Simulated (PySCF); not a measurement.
PySCF was given this input:
```python
from pyscf import gto, scf, cc

mol = gto.M(
    atom='''
C     0.00657844    1.39392329    0.00206971
C     1.21285736    0.75889559    0.00993894
C     1.20046399   -0.63514077    0.00782669
C    -0.00619493   -1.31265934   -0.00194905
C    -1.20640519   -0.62375584   -0.00969592
C    -1.20564035    0.77033552   -0.00766832
H     2.14773318    1.29894833    0.01753479
H     2.13549697   -1.17724242    0.01385411
H    -0.01129590   -2.39351715   -0.00355392
H    -2.14651307   -1.15698773   -0.01732000
H    -2.13537713    1.31920822   -0.01364732
''',
    basis='sto-3g',
    spin=1,
    verbose=4,
)

mf = scf.UHF(mol)
mf.kernel()

mycc = cc.CCSD(mf)
mycc.direct = True
mycc.kernel()
print('E(CCSD) = %.10f' % mycc.e_tot)
```

### Question
What coupled-cluster correlation energy (without the perturbative part) does CCSD/STO-3G (PySCF) give?

### Answer
-0.4030 Eh

### Question
Give the SCF-reference Mulliken (on the basis functions themselves) charges in atom order at the level CCSD/STO-3G.

### Answer
C1 0.03, C2 -0.09, C3 -0.05, C4 -0.07, C5 -0.05, C6 -0.09, H7 0.07, H8 0.07, H9 0.06, H10 0.07, H11 0.07

### Question
Estimate the nuclear repulsion energy that CCSD/STO-3G returns for this input.

### Answer
195.9356 Eh

### Question
Give the total energy at the level CCSD/STO-3G.

### Answer
-227.6368 Eh

### Question
Estimate the MP2 correlation energy that CCSD/STO-3G returns for this input.

### Answer
-0.3253 Eh

These values belong to the state on which the SCF converged, which isn't shown to be the lowest.
